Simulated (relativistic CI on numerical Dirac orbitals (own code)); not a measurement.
**Ds XXXVI: sensitivity of the levels to the model**

Base calculation: Dirac-Coulomb-Breit CI, orbitals from a KLI potential per configuration, model QED (radiative potential, 1s self-energy scaled to tabulated hydrogen-like ionisation energies), unscaled Slater integrals.

Configurations in the expansion (outside the closed core [Kr] 4d10): 4f14 5s2 5p6 5d7, 4f14 5s2 5p6 5d6 5f, 4f14 5s2 5p5 5d8, 4f14 5s2 5p6 5d6 6s, 4f14 5s2 5p6 5d6 5g, 4f14 5s2 5p5 5d7 5f, 4f14 5s 5p6 5d8, 4f14 5s2 5p6 5d5 5f 6s, 4f14 5s2 5p6 5d6 6p, 4f14 5s2 5p5 5d7 5g, 4f14 5s 5p6 5d7 5f, 4f14 5s2 5p6 5d5 6s 6p, 4f14 5s2 5p6 5d6 6d, 4f14 5s2 5p5 5d7 6s, 4f14 5s2 5p6 5d6 7s, 4f13 5s2 5p6 5d8, 4f14 5s2 5p6 5d5 6s2, 4f14 5s2 5p6 5d4 5f 6s2, 4f14 5s2 5p6 5d4 5g 6s2, 4f14 5s2 5p5 5d5 5f 6s2, 4f14 5p6 5d9, 4f14 5p5 5d10, 4f14 5p5 5d9 5f, 4f14 5p6 5d8 6s, 4f14 5p5 5d9 6s, 4f14 5p5 5d8 5f 6s. Double excitations out of closed p, d and f shells are left out; levels of such configurations are missing from the list, as are those of other unlisted configurations, and high levels can miss mixing partners. These lack a partner that the ground configuration has and come out too high: 4f14 5s2 5p5 5d7 5g, 4f13 5s2 5p6 5d8.

Variants: (1) configuration mixing switched off. Shifts of the energy above 4f14 5s2 5p6 5d7 4F_9/2, in cm⁻¹, for the lowest level and the first level of each name with at least 55 % of one term (blank where a level changes its place among those of its configuration and J or its character, or is not in the variant):

| Level | Base | Δ(1) |
| --- | --- | --- |
| 4f14 5s2 5p6 5d7 4F_9/2 | 0 | 0 |
| 4f14 5s2 5p6 5d7 4F_7/2 | 265589 | -2176 |
| 4f14 5s2 5p6 5d7 4P_5/2 | 295656 | -813 |
| 4f14 5s2 5p6 5d7 2H_11/2 | 305683 | +1081 |
| 4f14 5s2 5p6 5d7 2F_7/2 | 323957 | +285 |
| 4f14 5s2 5p6 5d7 2F_5/2 | 332035 | +619 |
| 4f14 5s2 5p6 5d7 2D_3/2 | 385615 | -3411 |
| 4f14 5s2 5p6 5d7 4F_5/2 | 551673 | -4545 |
| 4f14 5s2 5p6 5d7 2H_9/2 | 575848 | -1959 |
| 4f14 5s2 5p5 5d8 4G°_11/2 | 1570339 | -1400 |

At this charge energies of transitions that change n are usually good to better than 1 %, and those within a shell (Δn = 0) to a few per cent. Terms inside the open d or f shell come out 10 to 20 % too wide with unscaled integrals.

Ionisation energy from the two ground configurations alone: base 1208.6 eV. The NIST ASD value (theoretical) is 1208 eV.

LS names give the leading component of a level, which can be under half, so a name can repeat, a term be missing and a line seem to break the LS rules.

Run times: of two timed runs behind this, the shorter took 8.8 s of wall time and the longer 9.3 s, on one thread of Intel Xeon 6975P-C (Granite Rapids). The hosts were shared with other jobs.
